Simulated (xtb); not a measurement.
C$_{2}$H$_{6}$Se, triplet, at the geometry of the source list (a higher spin typed on purpose: for a closed-shell molecule this is an excited state).

Here is a job for xtb.
```
$ xtb mol.xyz --gfn 0 --uhf 2 --alpb acetonitrile --json

# file mol.xyz
9

C      1.45580000    -0.05290000     0.03390000
Se     0.05090000     0.47070000    -1.21420000
C     -1.45680000     0.05700000    -0.04690000
H      1.40210000    -1.12550000     0.21030000
H      2.41140000     0.20450000    -0.41870000
H      1.32730000     0.49560000     0.96530000
H     -1.37990000    -0.97770000     0.27740000
H     -2.36800000     0.20320000    -0.61720000
H     -1.44300000     0.72510000     0.81010000
```

What does this run give for the partial charges in atom order, total energy?


* **partial charges in atom order**: C1 -0.30, Se2 -0.20, C3 -0.30, H4 0.13, H5 0.14, H6 0.13, H7 0.13, H8 0.14, H9 0.13
* **total energy**: -10.6784 Eh
